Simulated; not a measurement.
Relaxation of a periodic cell of 17 atoms, Si16P (host Si, host structure diamond, interstitial P), to a largest force component of 0.03 eV/Å in at most 60 steps.

These are results of DFT PBE, scalar-relativistic, plane waves, PAW, not measurements. Settings: PAW set soft_1, cutoff 420 eV, k mesh 2x2x2, gaussian smearing 0.02 eV, spin collinear.

```xyz
17
Lattice="0.0000 5.4300 5.4300 5.4300 0.0000 5.4300 5.4300 5.4300 0.0000" Properties=species:S:1:pos:R:3:forces:R:3
Si 0.000 0.000 0.000 -0.11 -0.14 0.11
Si 1.357 1.357 1.357 0.06 -0.06 -0.54
Si 2.715 2.715 0.000 0.14 0.11 0.11
Si 4.072 4.072 1.357 -0.02 0.01 0.01
Si 2.715 0.000 2.715 0.23 -0.22 -0.21
Si 4.072 1.357 4.072 0.48 -0.04 -0.04
Si 5.430 2.715 2.715 -0.10 0.11 -0.14
Si 6.787 4.072 4.072 0.05 -0.51 -0.05
Si 0.000 2.715 2.715 -0.41 0.42 -0.47
Si 1.357 4.072 4.072 0.03 0.70 0.00
Si 2.715 5.430 2.715 0.11 -0.11 -0.12
Si 4.072 6.787 4.072 -0.73 -0.02 -0.01
Si 2.715 2.715 5.430 0.39 0.33 0.34
Si 4.072 4.072 6.787 -0.04 0.03 0.01
Si 5.430 5.430 5.430 -0.37 -0.43 0.39
Si 6.787 6.787 6.787 0.02 -0.01 0.68
P 6.742 6.821 4.095 0.26 -0.17 -0.08
```

Problem. Where does it end, and by what steps?

Solution. The run converged. The force dipped under the threshold on the way, but the program's further checks kept it going. Limits of this set-up: coarse k mesh, a small cell, in which the defect meets its images. After 6 steps the energy has fallen by 0.116 eV; Si12 moved furthest, 0.05 Å.

```csv
step,energy less start (eV),largest force component (eV/Å),accepted
0,0.0000,0.729,yes
1,-0.1068,0.194,yes
2,-0.1159,0.052,yes
3,-0.1147,0.048,no
4,-0.1160,0.030,yes
5,-0.1164,0.006,yes
6,-0.1164,0.003,yes
```

```xyz
17
Lattice="0.0000 5.4300 5.4300 5.4300 0.0000 5.4300 5.4300 5.4300 0.0000" Properties=species:S:1:pos:R:3
Si -0.008 -0.009 0.007
Si 1.358 1.356 1.323
Si 2.724 2.723 0.007
Si 4.074 4.071 1.355
Si 2.724 -0.009 2.705
Si 4.106 1.356 4.071
Si 5.422 2.723 2.706
Si 6.788 4.038 4.071
Si -0.018 2.732 2.699
Si 1.359 4.119 4.070
Si 2.726 5.419 2.703
Si 4.026 6.786 4.070
Si 2.729 2.731 5.446
Si 4.067 4.077 6.791
Si 5.413 5.415 5.446
Si 6.789 6.785 6.833
P 6.765 6.808 4.092
```

Time of the run: 45 s on 2 threads of Arm Neoverse V2, on a shared host, peak memory 0.69 GiB.
